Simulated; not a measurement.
Coulomb parameter of the 6d shell of the hassium ion Hs2+ in the model configuration [Rn] 5f14 6d5 7s1, as a second difference U = [E(n + 0.5) + E(n - 0.5) - 2 E(n)] / (0.5)^2 with all orbitals relaxed. "Bare": the charge of the atom changes with n. "Screened": the 7s shell takes up the change at fixed total charge, which measures U(6d,6d) + U(7s,7s) - 2 U(6d,7s). Method: scalar-relativistic Kohn-Sham, BLYP, spin-unpolarised, spherical densities, point nucleus; computed with a radial shooting solver on a logarithmic mesh with Libxc functionals.

case                   configuration  E - E(n) (eV)
start              [Rn] 5f14 6d5 7s1          0.000
bare +0.5        [Rn] 5f14 6d5.5 7s1        -10.141
bare -0.5        [Rn] 5f14 6d4.5 7s1         12.771
screened +0.5  [Rn] 5f14 6d5.5 7s0.5          0.571
screened -0.5  [Rn] 5f14 6d4.5 7s1.5         -0.454

U(bare) = 10.520 eV, U(screened by 7s) = 0.467 eV, against the Slater integral F0(6d,6d) = 12.975 eV with frozen orbitals.

Time and hardware: 5 timed runs behind this took 0.15 to 0.16 s of wall time each (median 0.16 s), on one thread (processor not recorded).
